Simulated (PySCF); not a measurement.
C₂H₇SbTe. Atoms are numbered in the order given.

```xyz
11

Sb    -1.1111     0.4386     0.0000
C     -1.5985    -0.9643     1.5864
H     -1.2285    -0.5734     2.5441
H     -2.6925    -1.0728     1.6376
H     -1.1444    -1.9458     1.3926
C     -1.5985    -0.9643    -1.5864
H     -1.2285    -0.5734    -2.5441
H     -1.1444    -1.9458    -1.3926
H     -2.6925    -1.0728    -1.6376
Te     1.6154    -0.0988     0.0000
H      1.9780     1.5258     0.0000
```

The structure is a stationary point at PBE0-D3(BJ)/def2-SVP. The structure was generated by enumeration; whether it is a known compound was not checked. The def2 effective core potentials stand for the cores of Sb, Te; spin–orbit coupling is left out.

Computed with HF/def2-TZVP run with PySCF.

The molecule is in vacuum.

Computed frontier levels, gap, dipole moment and polarisability:
```yaml
highest_occupied_level: -8.43 eV
lowest_empty_level: 1.48 eV
orbital_gap: 9.91 eV
dipole_moment: 1.92 D
quadrupole, principal values (traceless, Buckingham form, about the centre of nuclear charge): -2.23, -1.86, 4.09 D·Å
mean_static_polarisability: 109.0 bohr³ (16.15 Å³)
polarisability_principal_values: 91.9, 95.8, 139.3 bohr³
```
